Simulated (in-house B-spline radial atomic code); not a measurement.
**Cm IV (Cm3+): [Xe] 4f14 (5d3/2)3 (5d5/2)6 5f7 6s2 (6p1/2)2 (6p3/2)3 7s2 (with a hole in an inner shell)**

All numbers are computed (Dirac-Hartree-Fock, average of the jj configuration; Fermi nucleus of rms radius 5.81532 fm) with an all-electron radial atomic-structure program (B-spline basis), not measured.

Z_r = [3n² - l(l+1)]/(2<r>); Z_e = n√(-2ε); the last column is Slater's effective charge. Values are occupation-weighted means over j. An effective charge above Z reflects the relativistic contraction of the inner shells.

| shell | electrons | ε (eV) | <r> (bohr) | Z_r | Z_e | Slater |
| --- | --- | --- | --- | --- | --- | --- |
| 1s | 2 | -129250 | 0.01281 | 117.12 | 97.47 | 95.70 |
| 2s | 2 | -24773 | 0.05288 | 113.46 | 85.34 | 91.85 |
| 2p | 6 | -20737 | 0.04977 | 100.45 | 78.08 | 91.85 |
| 3s | 2 | -6462 | 0.1378 | 97.94 | 65.38 | 84.75 |
| 3p | 6 | -5320.4 | 0.1421 | 87.98 | 59.32 | 84.75 |
| 3d | 10 | -4197.3 | 0.1313 | 79.99 | 52.69 | 74.85 |
| 4s | 2 | -1768.4 | 0.2984 | 80.42 | 45.60 | 68.25 |
| 4p | 6 | -1384.9 | 0.3203 | 71.80 | 40.36 | 68.25 |
| 4d | 10 | -961.56 | 0.3342 | 62.83 | 33.63 | 56.85 |
| 4f | 14 | -549 | 0.3272 | 55.02 | 25.41 | 45.45 |
| 5s | 2 | -448.74 | 0.6164 | 60.84 | 28.71 | 38.35 |
| 5p | 6 | -322.57 | 0.6886 | 53.01 | 24.35 | 38.35 |
| 5d | 9 | -176.56 | 0.8041 | 42.91 | 18.01 | 25.20 |
| 6s | 2 | -101.07 | 1.322 | 40.83 | 16.35 | 13.50 |
| 6p | 5 | -66.924 | 1.569 | 33.79 | 13.31 | 13.50 |
| 5f | 7 | -49.931 | 1.111 | 28.35 | 9.58 | 16.90 |
| 7s | 2 | -28.676 | 3.012 | 24.40 | 10.16 | 5.70 |

The least bound orbital is 7s1/2 at -28.68 eV, and it is also the most diffuse (<r> = 3.012 bohr). The part-filled 5d shell lies below the filled 7s shell in orbital energy.

For the 1s electron the small component carries 14.1 % of the norm, the zero-frequency Breit interaction raises the level by 593.9 eV, self-energy by 417.3 eV, and vacuum polarisation lowers it by 111 eV.

The calculation behind this took 2.1 s of wall time on one thread (processor not recorded).
